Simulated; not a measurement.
Reactions of C₃H₇ClO, SMILES `OCCCCl`.

Isolated molecules relaxed with PBE0-D4/def2-TZVP; ΔE leaves out vibrations. CCSD(T)/CBS is the MP2 limit (def2-TZVPP, def2-QZVPP) plus CCSD(T) − MP2 in def2-TZVPP, frozen cores. This one scheme is used for every species, atoms too. No spin–orbit coupling; open shells (•) take unrestricted orbitals. Spin–orbit coupling would lower the free atoms: a little for C, Cl, O. def2 core potentials past Kr. For Ge, Sn outer-core shells are correlated without core-valence functions, so the limit isn't a true one: a few kJ/mol of doubt a bond, and 10 to 20 or more in all where bonds break to atoms. Scalar relativity is left out up to krypton. One conformer a species, not always the lowest.

Order these by ΔE at CCSD(T)/CBS, lowest first. (Best estimate.)
A. `OCCCCl` + GeH₄ → `OC[CH2][GeH3]` + `CCl`
B. `OCCCCl` + H–F → `FCCCl` + CH₃OH
C. `OCCCCl` + H₂S → `OCCCS` + HCl
D. `OCCCCl` + H₂ → `CCO` + `CCl`
E. `OCCCCl` → 3 C• + Cl• + 7 H• + O•
F. `OCCCCl` + `N[SiH3]` → `N[SiH2]CCl` + `CCO`
G. `OCCCCl` + H₂ → `CCCCl` + H₂O
H. `OCCCCl` + `[CH3][SnH3]` → `OC[CH2][SnH3]` + `CCCl`

G (-110.1 kJ/mol), D (-51.0 kJ/mol), F (-32.8 kJ/mol), A (-16.4 kJ/mol), C (-6.8 kJ/mol), H (+5.6 kJ/mol), B (+62.1 kJ/mol), E (+4537.1 kJ/mol).

Largest T1 diagnostic: 0.012, for `[CH3][SnH3]`.

Wall-clock times of runs on species here (2 to 13 atoms): PBE0-D4/def2-TZVPP single point (19 runs), 0.05 to 4.2 s each; MP2/def2-QZVPP single point (9 runs), 4.7 to 37 s each. They ran on 2 to 4 threads of various AMD EPYC, Arm Neoverse and Intel Xeon processors (where recorded). Some hosts were shared, so the times are rough. The program was a development build.
